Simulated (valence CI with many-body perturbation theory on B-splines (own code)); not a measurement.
Results of a calculation; reference values are marked as such.
## Sensitivity of CI+MBPT for At XXII

Level of theory: relativistic CI+MBPT: four valence electrons over a frozen Dirac-Fock core [Kr] 4d10 4f14, radial functions for each j: 6 s, 6 p, 5 d, 3 f, 1 g, with the one-electron correlation potential Σ1 (screened to all orders), the two-electron term Σ2, the three-electron term Σ3, Breit, model QED; selected single and double excitations, second order for the rest, scaled by the run's own slope (own B-spline code, finite nucleus).

No measured levels were compared; by estimate levels hold to about 250 cm⁻¹ or 0.2 % of their energy and the worst to 1 %, as in measured heavy ions of charge 2 to 7. The list stops below the first excitations out of the core.

The reference run has the lowest level (5s^2 5p1/2^2) J=0 and an ionisation energy of 587.707 eV. Its largest variational space holds 6225 state functions.

Levels are named by their leading jj configuration (3d3/2^4 stands for four electrons in 3d with j = 3/2), which in mixed levels can hold well under half, so a name can repeat and another be missing.

Changed runs:
A. highest l with Σ1, explicit Σ2 and valence Breit (higher l get mean screening factors) 3 → 2
B. cutoff of virtual states (hartree) 14450 → 35000
C. orbitals per symmetry with explicit Σ2 and valence Breit (the others get mean screening factors) 5 → 4
D. correlating orbitals by l 3 3 3 2 1 → 0 0 0 0 0 (bad on purpose)

Excitation energies of the reference run in cm⁻¹, and shifts in cm⁻¹:

```
                 Level  Reference        A         B       C       D
(5s^2 5p1/2 5p3/2) J=1     293798     -0.2      +3.4     +13    -473
(5s^2 5p1/2 5p3/2) J=2     311569      +18      +3.4     +16     +14
    (5s^2 5p3/2^2) J=2     619325      +17      +6.9     +31    -275
    (5s^2 5p3/2^2) J=0     658247      +25      +6.9     +38    +391
Ionisation energy (eV)    587.707  -0.0025  +0.00072  +0.011  -0.133
```

Run times: 5 timed runs behind this needed 54 to 76 s of wall time each (median 63 s), on one thread of Arm Neoverse V2. The hosts were shared, so the times are rough.
